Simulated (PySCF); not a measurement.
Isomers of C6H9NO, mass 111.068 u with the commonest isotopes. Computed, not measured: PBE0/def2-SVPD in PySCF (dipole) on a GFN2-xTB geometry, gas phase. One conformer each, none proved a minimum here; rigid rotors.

Question: Order these by rotational constant B, largest first.
A. `[CH3:1][C:2]1=[CH:3][C@H:4]([NH:5][CH:6]=[O:7])[CH2:8]1` with C3–C4–N5–C6 136°, C4–N5–C6–O7 0°
B. `[CH:1]#[C:2][CH2:3][C:4](=[O:5])[NH:6][CH2:7][CH3:8]` with C2–C3–C4–O5 -149°, C3–C4–N6–C7 -176°, C4–N6–C7–C8 112°
C. `[CH2:1]=[CH:2][C@H:3]1[CH2:4][CH2:5][NH:6][C:7]1=[O:8]` with C1–C2–C3–C4 -9°, C2–C3–C4–C5 90°, C3–C4–C5–N6 26°, C4–C5–N6–C7 -18°, C5–N6–C7–O8 -178°
D. `[CH2:1]=[CH:2][C:3](=[O:4])[N:5]([CH3:6])[CH:7]=[CH2:8]` with C1–C2–C3–O4 -35°, C2–C3–N5–C6 172°, C3–N5–C7–C8 175°
E. `[CH2:1]=[CH:2]/[N:3]=[CH:4]\[CH2:5][C:6]([CH3:7])=[O:8]` with C1–C2–N3–C4 -67°, N3–C4–C5–C6 127°, C4–C5–C6–C7 -90°
F. `[CH3:1][CH2:2][O:3][CH2:4]/[CH:5]=[CH:6]\[C:7]#[N:8]` with C1–C2–O3–C4 -177°, C2–O3–C4–C5 -71°, O3–C4–C5–C6 139°
G. `[CH3:1][C:2](=[O:3])[N:4]1[CH2:5][CH:6]=[CH:7][CH2:8]1` with C1–C2–N4–C5 180°

Answer: C (2139 MHz), G (1646 MHz), D (1500 MHz), B (1431 MHz), E (1219 MHz), A (966.6 MHz), F (918.7 MHz).

Question: Order these by rotational constant C, largest first.
A. `[CH3:1][CH2:2][O:3][CH2:4]/[CH:5]=[CH:6]\[C:7]#[N:8]` with C1–C2–O3–C4 -177°, C2–O3–C4–C5 -71°, O3–C4–C5–C6 139°
B. `[CH:1]#[C:2][CH2:3][C:4](=[O:5])[NH:6][CH2:7][CH3:8]` with C2–C3–C4–O5 -149°, C3–C4–N6–C7 -176°, C4–N6–C7–C8 112°
C. `[CH2:1]=[CH:2][C@H:3]1[CH2:4][CH2:5][NH:6][C:7]1=[O:8]` with C1–C2–C3–C4 -9°, C2–C3–C4–C5 90°, C3–C4–C5–N6 26°, C4–C5–N6–C7 -18°, C5–N6–C7–O8 -178°
D. `[CH3:1][C:2]1=[CH:3][C@H:4]([NH:5][CH:6]=[O:7])[CH2:8]1` with C3–C4–N5–C6 136°, C4–N5–C6–O7 0°
E. `[CH2:1]=[CH:2][CH2:3][C:4](=[CH2:5])[NH:6][CH:7]=[O:8]` with C1–C2–C3–C4 -113°, C2–C3–C4–C5 101°, C3–C4–N6–C7 -12°, C4–N6–C7–O8 2°
F. `[CH3:1][C:2](=[O:3])[N:4]1[CH2:5][CH:6]=[CH:7][CH2:8]1` with C1–C2–N4–C5 180°
G. `[CH2:1]=[CH:2][C:3](=[O:4])[N:5]([CH3:6])[CH:7]=[CH2:8]` with C1–C2–C3–O4 -35°, C2–C3–N5–C6 172°, C3–N5–C7–C8 175°

Answer: C (1514 MHz), F (1227 MHz), E (1147 MHz), G (1083 MHz), B (1024 MHz), D (946.1 MHz), A (863.6 MHz).

Question: Order these by out-of-plane moment Σ m c² = (Ia + Ib − Ic)/2, largest first.
A. `[CH3:1][C:2](=[O:3])[N:4]1[CH2:5][CH:6]=[CH:7][CH2:8]1` with C1–C2–N4–C5 180°
B. `[CH2:1]=[CH:2]/[N:3]=[CH:4]\[CH2:5][C:6]([CH3:7])=[O:8]` with C1–C2–N3–C4 -67°, N3–C4–C5–C6 127°, C4–C5–C6–C7 -90°
C. `[CH3:1][CH2:2][O:3][CH2:4]/[CH:5]=[CH:6]\[C:7]#[N:8]` with C1–C2–O3–C4 -177°, C2–O3–C4–C5 -71°, O3–C4–C5–C6 139°
D. `[CH2:1]=[CH:2][C:3](=[O:4])[N:5]([CH3:6])[CH:7]=[CH2:8]` with C1–C2–C3–O4 -35°, C2–C3–N5–C6 172°, C3–N5–C7–C8 175°
E. `[CH3:1][C:2]1=[CH:3][C@H:4]([NH:5][CH:6]=[O:7])[CH2:8]1` with C3–C4–N5–C6 136°, C4–N5–C6–O7 0°
F. `[CH2:1]=[CH:2][CH2:3][C:4](=[CH2:5])[NH:6][CH:7]=[O:8]` with C1–C2–C3–C4 -113°, C2–C3–C4–C5 101°, C3–C4–N6–C7 -12°, C4–N6–C7–O8 2°
G. `[CH:1]#[C:2][CH2:3][C:4](=[O:5])[NH:6][CH2:7][CH3:8]` with C2–C3–C4–O5 -149°, C3–C4–N6–C7 -176°, C4–N6–C7–C8 112°
H. `[CH2:1]=[CH:2][C@H:3]1[CH2:4][CH2:5][NH:6][C:7]1=[O:8]` with C1–C2–C3–C4 -9°, C2–C3–C4–C5 90°, C3–C4–C5–N6 26°, C4–C5–N6–C7 -18°, C5–N6–C7–O8 -178°

Answer: H (41.79 u·Å²), C (38.76 u·Å²), E (27.34 u·Å²), F (24.53 u·Å²), B (20.91 u·Å²), G (19.23 u·Å²), D (5.41 u·Å²), A (4.74 u·Å²).

| SMILES | point group | Ia (u·Å²) | Ib (u·Å²) | Ic (u·Å²) | κ | μa (D) | μb (D) | μc (D) |
| --- | --- | --- | --- | --- | --- | --- | --- | --- |
| CC(=O)N1CC=CC1 | Cs | 114.42 | 307.00 | 411.95 | -0.74 | 2.94 | 2.89 | 0.00 |
| CCOC/C=C\C#N | C1 | 112.64 | 550.08 | 585.20 | -0.97 | 1.93 | 2.12 | 1.72 |
| C=CC(=O)N(C)C=C | C1 | 140.32 | 337.01 | 466.52 | -0.67 | 1.23 | 2.17 | 0.06 |
| C#CCC(=O)NCC | C1 | 179.02 | 353.12 | 493.68 | -0.55 | 0.46 | 3.13 | 1.31 |
| C=C/N=C\CC(C)=O | C1 | 127.13 | 414.54 | 499.85 | -0.86 | 1.29 | 1.68 | 1.33 |
| CC1=C[C@H](NC=O)C1 | – | 66.02 | 522.83 | 534.16 | -0.99 | 3.64 | 0.53 | 2.61 |
| C=C[C@H]1CCNC1=O | C1 | 181.09 | 236.25 | 333.75 | -0.02 | 1.24 | 3.82 | 0.27 |
| C=CCC(=C)NC=O | C1 | 187.27 | 302.55 | 440.77 | -0.33 | 0.49 | 2.83 | 1.37 |

Time and hardware: 8 timed runs behind this (TDDFT PBE0/def2-SVPD; inputs of 17 atoms) needed 41 to 76 s of wall time each (median 56 s), on one thread of various Arm Neoverse and Intel Xeon processors (where recorded). Some hosts were shared, so the times are rough.
